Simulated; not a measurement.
The numbers below are computed, except where a source is named.
The seaborgium ion Sg+, 105 electrons, occupied as [Rn] 5f14 6d3 7s2.

Level of theory: scalar-relativistic Kohn-Sham, PBE, spin-unpolarised, spherical densities, finite nucleus; Fermi nuclear charge, rms radius 5.97 fm (estimated from 0.836 A^(1/3) + 0.57 fm); hard spherical wall at 1.5 bohr (a radial shooting solver on a logarithmic mesh with Libxc functionals).

Energy parts (eV):
total: -1098658.74
kinetic: 1402841.16
electron-nucleus: -2899196.28
Hartree: 414755.91
exchange-correlation: -17059.53

Orbitals (lengths in bohr, moments of r in powers of bohr):
| orbital | occ. | eigenvalue (eV) | <1/r> | <r> | <r^4> |
|---|---|---|---|---|---|
| 1s | 2 | -165506.4 | 163.2 | 0.01087 | 8.799e-08 |
| 2s | 2 | -32657.42 | 38.56 | 0.04559 | 0.00001113 |
| 2p | 6 | -25415.10 | 29.09 | 0.04466 | 0.00001217 |
| 3s | 2 | -8479.408 | 13.93 | 0.1184 | 0.0003933 |
| 3p | 6 | -6529.838 | 11.34 | 0.1263 | 0.0005392 |
| 3d | 10 | -5200.937 | 10.31 | 0.1160 | 0.0004285 |
| 4s | 2 | -2220.080 | 6.094 | 0.2535 | 0.007504 |
| 4p | 6 | -1589.315 | 5.098 | 0.2804 | 0.01154 |
| 4d | 10 | -1083.953 | 4.576 | 0.2899 | 0.01418 |
| 4f | 14 | -591.8276 | 4.224 | 0.2783 | 0.01380 |
| 5s | 2 | -432.4189 | 2.812 | 0.5137 | 0.1221 |
| 5p | 6 | -232.9667 | 2.319 | 0.5942 | 0.2211 |
| 5d | 10 | -61.2370 | 1.945 | 0.6797 | 0.3766 |
| 6s | 2 | 42.7790 | 1.481 | 0.9176 | 1.030 |
| 5f | 14 | 100.9962 | 1.593 | 0.7821 | 0.6210 |
| 6p | 6 | 126.0802 | 1.457 | 0.9457 | 1.200 |
| 6d | 3 | 224.4758 | 1.521 | 0.9335 | 1.255 |
| 6f | 0 | 343.4376 | 1.626 | 0.8792 | 1.175 |
| 7s | 2 | 413.1978 | 1.727 | 0.9152 | 1.297 |
| 7p | 0 | 529.8723 | 1.741 | 0.9000 | 1.269 |
| 7d | 0 | 645.6825 | 1.772 | 0.8782 | 1.221 |

The highest occupied level is 7s at 413.20 eV. The configuration is held as typed, so some empty levels lie below it. The pressure on the wall is 254000 GPa. Summed over all electrons, <r^2> = 33.49 bohr^2, which gives a Langevin (diamagnetic) susceptibility term of -26.5 x 10^-6 cm^3/mol.

Timing: the run behind this needed 0.22 s (wall time) on one thread (processor not recorded).
